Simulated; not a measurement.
Values are calculated unless marked as measured or tabulated.
All-electron atom: Fm II in [Rn] 5f13 (not the ground configuration). Code: a radial shooting solver on a logarithmic mesh with Libxc functionals. Model: scalar-relativistic Kohn-Sham, PBE, spin-unpolarised, spherical densities, finite nucleus; Fermi nuclear charge, rms radius 5.89 fm (estimated from 0.836 A^(1/3) + 0.57 fm).

X-ray form factor f0, the Fourier transform of the density (f0(0) = 99):

| sin(theta)/lambda (1/angstrom) | f0 (electrons) |
|---|---|
| 0.05 | 97.933 |
| 0.1 | 94.984 |
| 0.15 | 90.744 |
| 0.2 | 85.851 |
| 0.25 | 80.817 |
| 0.3 | 75.969 |
| 0.4 | 67.390 |
| 0.5 | 60.380 |
| 0.6 | 54.627 |
| 0.8 | 45.719 |
| 1 | 39.148 |
| 1.25 | 32.916 |
| 1.5 | 27.897 |
| 2 | 20.250 |

Cost: the run behind this needed 0.18 s of wall time on one thread (processor not recorded).
